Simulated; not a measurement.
The input (input.yaml):

```yaml
crystal:
  periodic: [false, false, false]
  atoms:
    - { symbol: Sn, position_ang: [0.0, 0.0, 0.0] }
    - { symbol: O, position_ang: [0.0, 0.0, 2.31] }
    - { symbol: H, position_ang: [-0.9095, -0.2814, 2.6471] }
    - { symbol: H, position_ang: [1.6408, 0.0, -0.5794] }
    - { symbol: Cl, position_ang: [-1.1351, 1.9666, -0.8025] }
    - { symbol: H, position_ang: [-0.8195, -1.4198, -0.5794] }
    - { symbol: Si, position_ang: [1.0497, 2.441, 0.8829] }
    - { symbol: H, position_ang: [2.1931, 2.1926, 1.756] }
    - { symbol: H, position_ang: [1.4791, 3.2314, -0.2671] }
    - { symbol: H, position_ang: [0.0249, 3.1738, 1.6208] }
    - { symbol: H, position_ang: [0.5239, 1.2184, 2.1073] }
basis:
  gaussian: { orbitals: def2-SVP }
hamiltonian:
  xc: pbe
  dispersion: d4
relax:
  f_tol: 0.15
  max_steps: 25
  restrain:
    - { distance: [0, 6], at: 2.5, k: 30.0 }
    - { distance: [10, 1], at: 1.01, k: 30.0 }
    - { distance: [0, 1], at: 3.16, k: 30.0 }
    - { distance: [10, 6], at: 2.66, k: 30.0 }
output:
  orbitals: {}
```

Run as:

```bash
$ dft run input.yaml --threads 4 --pin off --max-ram 5120MiB --backend cpu --events-out ev --progress --plain --runs-dir out
```

Hardware: 4 threads of Arm Neoverse V2, with other jobs on the host.

Q: Roughly how long does this run take, and how much memory?

A: 20 s, with a peak of 0.17 GiB, for 17 ionic steps.
